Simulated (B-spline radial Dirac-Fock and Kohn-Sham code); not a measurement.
# Core and valence levels of Hs⁹¹⁺

System: the Hs⁹¹⁺ ion in the configuration 1s2 2s2 2p6 3s2 3p5 (predicted ground configuration); nuclear rms radius 5.9666 fm (A = 269).

The computed values come from a radial finite-basis atomic code: Dirac-Fock (average of configuration) total-energy differences with a finite nucleus, the Breit interaction including its frequency dependence, and self-energy and vacuum-polarisation corrections. The model has no electron correlation. Energies are counted from the vacuum level. Subshells whose hole state is unreliable or did not converge are left out.

All terms are in eV, carry their sign (relaxation lowers the binding energy) and add up to the binding energy; ⟨r⟩ is the mean radius of the orbital in the initial state.

```
  subshell  −ε (Koopmans)  relaxation    Gaunt  retardation      QED  binding energy  ⟨r⟩ (bohr)
    K (1s)       183762.1      -48.67  -942.12        89.82  -462.08        182399.1       0.011
   L1 (2s)        44003.2      -10.08  -124.31        10.11   -87.55         43791.4       0.043
L2 (2p1/2)        43047.3      -14.60  -200.08        11.78   -16.34         42828.0       0.034
   M1 (3s)        17260.5       -1.21   -32.09         3.53   -22.47         17208.2       0.108
 M2,3 (3p)        15260.4       -1.20   -35.40         6.93    -5.04         15225.7       0.119
```

For the deepest level, K (1s), the Breit terms make up -0.467 % of the binding energy, QED -0.253 % and orbital relaxation -0.027 %.

Going to the tabulated ground configuration of the next ion removes an electron from M2,3 (3p), computed at 15225.7 eV. NIST lists 14400 ± 300 eV as the ionisation energy of this species (theoretical), -825.74 eV from the computed value. Where a p, d or f shell is open in either ion the computed value averages over both j values and all terms, while the table refers to the lowest levels; that difference holds spin-orbit splitting (largest in heavy or highly charged ions), term energies where several electrons share open shells, and correlation, and it can reach 10 % or more.
